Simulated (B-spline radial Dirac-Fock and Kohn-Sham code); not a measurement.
# Elastic scattering of 126 keV electrons by the Lv atom

Calculated with a radial B-spline solver, using relativistic (Dirac) partial waves in the static field of the Dirac-Fock atom with Furness-McCarthy exchange, without polarisation or absorption potentials.

Input of the calculation (task.json; shells as n, l, electrons):

```json
{"items": [{
  "Z": 116,
  "q": 0,
  "cfg": [[1, 0, 2], [2, 0, 2], [2, 1, 6], [3, 0, 2], [3, 1, 6], [3, 2, 10], [4, 0, 2], [4, 1, 6], [4, 2, 10], [4, 3, 14], [5, 0, 2], [5, 1, 6], [5, 2, 10], [5, 3, 14], [6, 0, 2], [6, 1, 6], [6, 2, 10], [7, 0, 2], [7, 1, 4]],
  "A": 293,
  "rrms": 6.1226,
  "do": "elastic",
  "energies": [[126000.0, 0]],
  "theta": [5, 10, 15, 20, 25, 30, 35, 40, 45, 50, 55, 60, 65, 70, 75, 80, 85, 90, 95, 100, 105, 110, 115, 120, 125, 130, 135, 140, 145, 150, 155, 160, 165, 170, 175]
}]}
```

Launch: `python xray2_run.py task.json out`

```csv
θ (°),dσ/dΩ (Å²/sr),Sherman function
5,0.857,0.001
10,0.0922,0.000
15,0.0247,-0.004
20,0.00939,-0.009
25,0.00423,-0.009
30,0.00215,0.003
35,0.00120,0.031
40,0.000718,0.077
45,0.000461,0.135
50,0.000317,0.191
55,0.000234,0.228
60,0.000184,0.232
65,0.000152,0.198
70,0.000131,0.129
75,0.000117,0.035
80,0.000107,-0.074
85,9.88e-05,-0.189
90,9.25e-05,-0.303
95,8.73e-05,-0.411
100,8.30e-05,-0.509
105,7.93e-05,-0.594
110,7.61e-05,-0.662
115,7.34e-05,-0.714
120,7.10e-05,-0.747
125,6.90e-05,-0.762
130,6.73e-05,-0.758
135,6.59e-05,-0.737
140,6.47e-05,-0.699
145,6.36e-05,-0.646
150,6.28e-05,-0.579
155,6.22e-05,-0.500
160,6.16e-05,-0.412
165,6.13e-05,-0.316
170,6.10e-05,-0.214
175,6.08e-05,-0.108
```

The total elastic cross section is 0.317 Å², the first transport cross section 0.00198 Å² and the second, weighted with (3/2) sin²θ, 0.00391 Å². The mean deflection is ⟨1 − cos θ⟩ = 0.00624, and 0.14 % of the collisions scatter beyond 90°.
